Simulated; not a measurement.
Start from `[BH2][SnH2][AlH][CH3]` and change one atom or group to get `[CH3][AlH][SnH2][SiH3]`.

PBE0-D4/def2-TZVP geometries, multiplicity 1. Each molecule was computed in one conformer, which needn't be the lowest.

Elements past krypton have def2 core potentials.

```
                                          property  `[BH2][SnH2][AlH][CH3]`
             HOMO–LUMO gap (B3LYP/def2-TZVPP) / eV                     4.06
             HOMO energy (ωB97M-V/def2-TZVPP) / eV                    -8.78
               HOMO energy (B3LYP/def2-TZVPP) / eV                    -6.70
              HOMO–LUMO gap (PBE0/def2-TZVPP) / eV                     4.42
size of the dipole moment (ωB97M-V/def2-TZVPP) / D                     1.24
                 HOMO energy (PBE/def2-TZVPP) / eV                    -5.96
```

**Question.** What does the change do to each property? (Estimate.)

**Answer.** The program gave:
```json
{"property": "HOMO–LUMO gap (B3LYP/def2-TZVPP) / eV", "`[CH3][AlH][SnH2][SiH3]`": "4.75", "shift": "0.69"}
{"property": "HOMO energy (ωB97M-V/def2-TZVPP) / eV", "`[CH3][AlH][SnH2][SiH3]`": "-8.91", "shift": "-0.13"}
{"property": "HOMO energy (B3LYP/def2-TZVPP) / eV", "`[CH3][AlH][SnH2][SiH3]`": "-6.82", "shift": "-0.12"}
{"property": "HOMO–LUMO gap (PBE0/def2-TZVPP) / eV", "`[CH3][AlH][SnH2][SiH3]`": "5.13", "shift": "0.71"}
{"property": "size of the dipole moment (ωB97M-V/def2-TZVPP) / D", "`[CH3][AlH][SnH2][SiH3]`": "1.51", "shift": "0.27"}
{"property": "HOMO energy (PBE/def2-TZVPP) / eV", "`[CH3][AlH][SnH2][SiH3]`": "-6.04", "shift": "-0.08"}
```

With PBE0 the HOMO falls by 0.12 eV and the LUMO rises by 0.59 eV, so the gap widens by about 0.71 eV. PBE moves the HOMO by -0.08 eV and ωB97M-V by -0.13 eV. Dipoles are sizes alone; their direction can turn.

B3LYP here is the variant with VWN-RPA as its local correlation; programs differ in this.

Wall-clock times of runs on species here (12 to 13 atoms): PBE0-D4/def2-TZVPP single point (2 runs), 1.6 to 4.6 s each; B97M-V/def2-TZVPP single point, 4.2 s; wB97M-V/def2-TZVPP single point (2 runs), 6 to 18 s each; PBE0-D4/def2-TZVP relaxation (2 runs), 47 to 81 s each; PBE0-D4/def2-TZVP vibrational analysis, 87 s. They ran on 4 threads of Arm Neoverse V1 or Intel Xeon Platinum 8581C. The hosts were shared, and the program was a development build.
